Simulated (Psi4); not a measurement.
C₄H₁₆Al₂N₂, singlet, at a GFN2-xTB geometry (such geometries of metal compounds can be far from the true shape); BLYP/STO-3G (Psi4).

Here is a job for Psi4.
```
memory 2 GB

molecule {
0 1
Al    1.23554442    0.02487007   -0.44331905
Al   -1.22773667   -0.12915149    0.44688127
N    -0.11116846    1.48478174   -0.05071977
C    -1.26465958    2.30434760    0.32879150
C     0.90950603    2.43913357   -0.49082763
H    -1.01007881    2.99048752    1.14363095
H    -1.62546985    2.89358035   -0.52108011
H    -2.08919934    1.66389262    0.67065507
H     0.55984631    3.02288160   -1.34904614
H     1.17433981    3.13177650    0.31525542
H     1.82185954    1.90673576   -0.79262685
H     2.41612440    0.13418615    0.56988475
H     1.49748830   -0.03174414   -1.98055384
N     0.11129554   -1.48647904    0.05077775
C     0.58111339   -2.22129161    1.21613869
C    -0.23807591   -2.36036559   -1.05963043
H    -0.18851339   -2.90321232    1.59461903
H     1.48178739   -2.80100414    0.98525960
H     0.82256544   -1.49644135    1.99950535
H     0.62632964   -2.94432361   -1.39486866
H    -1.04366848   -3.05057418   -0.78537115
H    -0.58067066   -1.73433958   -1.88914268
H    -1.48615328   -0.11964800    1.98572536
H    -2.40628089   -0.26565743   -0.56539372
}

set {
  basis sto-3g
  scf_type pk
  puream true
  d_convergence 1e-8
  dft_radial_points 99
  dft_spherical_points 590
}

energy('blyp')
print_variables()
```

What the program printed (banner, timings and long lists left out):

```
   => Loading Basis Set <=

    Name: STO-3G
    Role: ORBITAL
    Keyword: BASIS

         ---------------------------------------------------------
                                   SCF
               by Justin Turney, Rob Parrish, Andy Simmonett
                          and Daniel G. A. Smith
                              RKS Reference
         ---------------------------------------------------------

  ==> Geometry <==

    Molecular point group: c1
    Full point group: C1

    Geometry (in Angstrom), charge = 0, multiplicity = 1:

       Center              X                  Y                   Z               Mass
    ------------   -----------------  -----------------  -----------------  -----------------
         AL           1.235290299745     0.028264133823    -0.443434988742    26.981538530000
         AL          -1.227990790255    -0.125757426177     0.446765331258    26.981538530000
         N           -0.111422580255     1.488175803823    -0.050835708742    14.003074004430
         C           -1.264913700255     2.307741663823     0.328675561258    12.000000000000
         C            0.909251909745     2.442527633823    -0.490943568742    12.000000000000
         H           -1.010332930255     2.993881583823     1.143515011258     1.007825032230
         H           -1.625723970255     2.896974413823    -0.521196048742     1.007825032230
         H           -2.089453460255     1.667286683823     0.670539131258     1.007825032230
         H            0.559592189745     3.026275663823    -1.349162078742     1.007825032230
         H            1.174085689745     3.135170563823     0.315139481258     1.007825032230
         H            1.821605419745     1.910129823823    -0.792742788742     1.007825032230
         H            2.415870279745     0.137580213823     0.569768811258     1.007825032230
         H            1.497234179745    -0.028350076177    -1.980669778742     1.007825032230
         N            0.111041419745    -1.483084976177     0.050661811258    14.003074004430
         C            0.580859269745    -2.217897546177     1.216022751258    12.000000000000
         C           -0.238330030255    -2.356971526177    -1.059746368742    12.000000000000
         H           -0.188767510255    -2.899818256177     1.594503091258     1.007825032230
         H            1.481533269745    -2.797610076177     0.985143661258     1.007825032230
         H            0.822311319745    -1.493047286177     1.999389411258     1.007825032230
         H            0.626075519745    -2.940929546177    -1.394984598742     1.007825032230
         H           -1.043922600255    -3.047180116177    -0.785487088742     1.007825032230
         H           -0.580924780255    -1.730945516177    -1.889258618742     1.007825032230
         H           -1.486407400255    -0.116253936177     1.985609421258     1.007825032230
         H           -2.406535010255    -0.262263366177    -0.565509658742     1.007825032230

  Running in c1 symmetry.

  Rotational constants: A =      0.07618  B =      0.03592  C =      0.02964 [cm^-1]
  Rotational constants: A =   2283.88435  B =   1076.84975  C =    888.66392 [MHz]
  Nuclear repulsion =  582.098633165600745

  Charge       = 0
  Multiplicity = 1
  Electrons    = 80
  Nalpha       = 40
  Nbeta        = 40

  ==> Algorithm <==

  SCF Algorithm Type is PK.
  DIIS enabled.
  MOM disabled.
  Fractional occupation disabled.
  Guess Type is SAD.
  Energy threshold   = 1.00e-06
  Density threshold  = 1.00e-08
  Integral threshold = 1.00e-12

  ==> Primary Basis <==

  Basis Set: STO-3G
    Blend: STO-3G
    Number of shells: 44
    Number of basis functions: 64
    Number of Cartesian functions: 64
    Spherical Harmonics?: true
    Max angular momentum: 1

  ==> DFT Potential <==

   => LibXC <=

    Version 7.1.2
    S. Lehtola, C. Steigemann, M. J. T. Oliveira, and M. A. L. Marques,  SoftwareX 7, 1–5 (2018) (10.1016/j.softx.2017.11.002)

   => Composite Functional: BLYP <=

    BLYP GGA Exchange-Correlation Functional

    P.J. Stephens et. al., J. Phys. Chem., 98, 11623-11627, 1994
    B. Miehlich et. al., Chem. Phys. Lett., 157(3), 200-206 1989

    Deriv               =              1
    GGA                 =           TRUE
    Meta                =          FALSE

    Exchange Hybrid     =          FALSE
    MP2 Hybrid          =          FALSE

   => Exchange Functionals <=

    1.0000     XC_GGA_X_B88

   => Correlation Functionals <=

    1.0000     XC_GGA_C_LYP

   => LibXC Density Thresholds  <==

    XC_GGA_C_LYP:  1.00E-14
    XC_GGA_X_B88:  1.00E-15

   => Molecular Quadrature <=

    Radial Scheme          =       TREUTLER
    Pruning Scheme         =           NONE
    Nuclear Scheme         =       TREUTLER

    Blocking Scheme        =         OCTREE
    BS radius alpha        =              1
    Pruning alpha          =              1
    Radial Points          =             99
    Spherical Points       =            590
    Total Points           =        1276728
    Total Blocks           =           8647
    Max Points             =            256
    Max Functions          =             59
    Weights Tolerance      =       1.00E-15

  ==> Integral Setup <==

  Using in-core PK algorithm.
   Calculation information:
      Number of atoms:                  24
      Number of AO shells:              44
      Number of primitives:            132
      Number of atomic orbitals:        64
      Number of basis functions:        64

      Integral cutoff                 1.00e-12
      Number of threads:                 1

  Performing in-core PK
  Using 4328480 doubles for integral storage.
  We computed 427949 shell quartets total.
  Whereas there are 490545 unique shell quartets.

  ==> DiskJK: Disk-Based J/K Matrices <==

    J tasked:                  Yes
    K tasked:                   No
    wK tasked:                  No
    Schwarz Cutoff:          1E-12

  Minimum eigenvalue in the overlap matrix is 2.2070095734E-01.
  Reciprocal condition number of the overlap matrix is 8.6141346069E-02.
    Using symmetric orthogonalization.

  ==> Pre-Iterations <==

  SCF Guess: Superposition of Atomic Densities via on-the-fly atomic UHF (no occupation information).

   -------------------------
    Irrep   Nso     Nmo
   -------------------------
     A         64      64
   -------------------------
    Total      64      64
   -------------------------

  ==> Iterations <==

                        Total Energy        Delta E     RMS |[F,P]|

   @RKS iter SAD:  -742.60398308010690   -7.42604e+02   0.00000e+00
   @RKS iter   1:  -746.86041427015573   -4.25643e+00   7.64683e-03 ADIIS/DIIS
   @RKS iter   2:  -746.85718672995063    3.22754e-03   7.80734e-03 ADIIS/DIIS
   @RKS iter   3:  -747.02212110588016   -1.64934e-01   9.63317e-04 ADIIS/DIIS
   @RKS iter   4:  -747.02430229031870   -2.18118e-03   2.02167e-04 ADIIS/DIIS
   @RKS iter   5:  -747.02441180666381   -1.09516e-04   3.91742e-05 DIIS
   @RKS iter   6:  -747.02441560491002   -3.79825e-06   8.77915e-06 DIIS
   @RKS iter   7:  -747.02441580066090   -1.95751e-07   3.05174e-06 DIIS
   @RKS iter   8:  -747.02441582268580   -2.20249e-08   3.93049e-07 DIIS
   @RKS iter   9:  -747.02441582315419   -4.68390e-10   4.96043e-08 DIIS
   @RKS iter  10:  -747.02441582316067   -6.48015e-12   1.64185e-08 DIIS
   @RKS iter  11:  -747.02441582316169   -1.02318e-12   7.67690e-10 DIIS
  Energy and wave function converged.

  ==> Post-Iterations <==

   Electrons on quadrature grid:
      Ntotal   =   79.9999913359 ; deviation = -8.664e-06

    Orbital Energies [Eh]
    ---------------------

    Doubly Occupied:

[...]
      40A     -0.045185

    Virtual:

[...]
    Final Occupation by Irrep:
              A
    DOCC [    40 ]
    NA   [    40 ]
    NB   [    40 ]

  @RKS Final Energy:  -747.02441582316169

   => Energetics <=

    Nuclear Repulsion Energy =            582.0986331656007451
    One-Electron Energy =               -2188.9073732899842071
    Two-Electron Energy =                 938.6168462659531997
    DFT Exchange-Correlation Energy =     -78.8325219647315549
    Empirical Dispersion Energy =           0.0000000000000000
    VV10 Nonlocal Energy =                  0.0000000000000000
    Total Energy =                       -747.0244158231616893

Computation Completed

Properties will be evaluated at   0.000000,   0.000000,   0.000000 [a0]

Properties computed using the SCF density matrix

 Multipole Moments:

 ------------------------------------------------------------------------------------
     Multipole            Electronic (a.u.)      Nuclear  (a.u.)        Total (a.u.)
 ------------------------------------------------------------------------------------

 L = 1.  Multiply by 2.5417464519 to convert [e a0] to [Debye]
 Dipole X            :          0.0583451           -0.0384174            0.0199277
 Dipole Y            :         -0.7792655            0.5131081           -0.2661574
 Dipole Z            :          0.0266195           -0.0175276            0.0090919
 Magnitude           :                                                    0.2670572

 ------------------------------------------------------------------------------------

  Variable Map:
  ----------------------------------------------------------------------------
[...]
  Array Variable Map:
  ----------------------------------------------------------------------------
[...]
[...]
```
